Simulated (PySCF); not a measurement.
## How methods differ on the fine-structure interval of No⁵⁷⁺

No⁵⁷⁺ [Kr] 4d9 [4d3/2^4 4d5/2^5, M_J = 5/2] → No⁵⁷⁺ [Kr] 4d9 [4d3/2^3 4d5/2^6, M_J = 3/2], as a difference of total energies. Calculation: PySCF 2.14, in an even-tempered Gaussian basis (16 s from 9.6 bohr⁻², ratio 2.8; 14 p from 12 bohr⁻², ratio 2.8; 9 d from 12 bohr⁻², ratio 2.8; 3 f from 53 bohr⁻², ratio 3); the two-component X2C-1e Hamiltonian. Correlated levels: [Ar] 3d10 frozen; the 88 highest virtual spinors dropped. "Screened" scales the spin-orbit matrix elements by Boettger's factors to mimic the two-electron term; Breit and QED terms are absent.

```
                    method  fine-structure interval (cm⁻¹)
 GHF (screened spin-orbit)                          787630
GMP2 (screened spin-orbit)                          788300
     GHF (bare spin-orbit)                          874930
```
